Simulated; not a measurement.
C2H7BClN, singlet: at a first-order saddle point.

The input file, in.yaml:

```yaml
crystal:
  periodic: [false, false, false]
  atoms:
    - {symbol: B, position_ang: [0.278477, 0.014482, -1.196232]}
    - {symbol: Cl, position_ang: [2.597466, 0.610863, -0.989301]}
    - {symbol: N, position_ang: [-0.364314, -0.316874, -0.059304]}
    - {symbol: C, position_ang: [-0.778479, -1.235234, 0.948127]}
    - {symbol: C, position_ang: [-0.114507, 1.107016, 0.019034]}
    - {symbol: H, position_ang: [1.176534, 1.199785, -0.699288]}
    - {symbol: H, position_ang: [0.305412, -0.117580, -2.366608]}
    - {symbol: H, position_ang: [-0.086676, -1.225740, 1.797846]}
    - {symbol: H, position_ang: [-1.778671, -0.985703, 1.313496]}
    - {symbol: H, position_ang: [-0.801429, -2.240822, 0.528053]}
    - {symbol: H, position_ang: [0.528107, 1.417592, 0.848249]}
    - {symbol: H, position_ang: [-0.962020, 1.772214, -0.144072]}
basis:
  gaussian: {orbitals: STO-3G}
hamiltonian: {xc: hf}
```

Run by:

```bash
dft run in.yaml --threads 8 --pin off --events-out ev --progress --plain --max-ram 19148MiB
```

Output of the program:

```
Functional definition: HF
  name "HF"
  cite "Fock, Z. Phys. 61, 126 (1930) doi:10.1007/BF01340294"
  parent pbe
  exchange = exact_x
  correlation = 0
478 factors; integrals over basis functions are off by at most 5.4e-5 eV
mean field evaluation 1: about -16636.2577 eV, gradient 2.2e1 eV
mean field evaluation 2: about -16636.4843 eV, gradient 2.2e1 eV
mean field evaluation 4: about -16638.7136 eV, gradient 1.7e0 eV
mean field evaluation 8: about -16638.7265 eV, gradient 1.5e-4 eV
mean field -16638.72651359 eV, -611.4619212405 hartree, gradient 9.2e-6 eV, S^2 0.000000; 0 other end points of the search recorded, 0 dependent functions left out
reference -16638.72651359 eV, -611.4619212405 hartree; 24, 24 occupied and 12, 12 virtual orbitals, 478 factors
Total energy: -16638.72651359 eV, -611.4619212405 hartree
```

Hardware: 8 CPU threads of an Arm Neoverse V2, shared host. Wall time about 0.1 s.
